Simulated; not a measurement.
## Energy profile

The step: C₂H₅AlF₂ ([CH3][CH2][Al]([F])[F]) → AlHF₂ ([F][AlH][F]) + C₂H₄ (C=C); bonds formed: Al1–H4; bonds broken: Al1–C2, C3–H4 (atoms numbered as in the saddle structure below).

```csv
atom,x (Å),y (Å),z (Å)
Al1,-0.6978,0.8887,0.4501
C2,1.0786,-0.1096,0.0030
C3,0.0948,-0.9540,-0.5223
H4,-1.5085,-0.3601,-0.2932
F5,-0.8231,2.2829,-0.4248
F6,-0.9737,0.8894,2.0777
H7,1.6303,0.5364,-0.6703
H8,1.5324,-0.3606,0.9548
H9,-0.1181,-0.9670,-1.5853
H10,-0.2149,-1.8462,0.0103
```

Electronic energies by CCSD(T) at an estimated basis limit (MP2 extrapolated from triple and quadruple zeta, plus CCSD(T) − MP2 in triple zeta), on PBE0-D4/def2-TZVP structures; C2H5AlF2, singlet; no counterpoise correction. Basis: def2-TZVPP and def2-QZVPP; cores frozen in the correlated methods. Extrapolation: Hartree–Fock as exp(−7.88 √X), correlation as X^−2.97.

(1) Give the profile in kJ/mol, counted from the start structure. (To be estimated.)

No T1 diagnostic of these runs exceeds 0.015. The end structure is not quite a true minimum (one mode of 32i cm⁻¹).

Answers

(1) The calculation gives:
```json
{"point": "start structure", "kJ/mol": "0.0"}
{"point": "saddle", "kJ/mol": "181.8"}
{"point": "end structure", "kJ/mol": "87.8"}
{"point": "separated: AlHF2 (linked as [F][AlH][F]; Al1, H4, F5, F6; singlet) + C2H4 (linked as [CH2][CH2]; C2, C3, H7, H8, H9, H10; singlet)", "kJ/mol": "137.7"}
```

Such eliminations are a main way in which metal alkyl precursors decompose in metal-organic vapour deposition.

For scale, one of the runs: CCSD(T)/def2-TZVPP, 236 basis functions, launched by `dft run in.yaml --threads 4 --pin off --events-out ev --progress --plain --max-ram 9574MiB`. The run took 2.1 min on 4 CPU threads of an Arm Neoverse V1 (shared host), with 4.5 GiB of host memory at its peak.
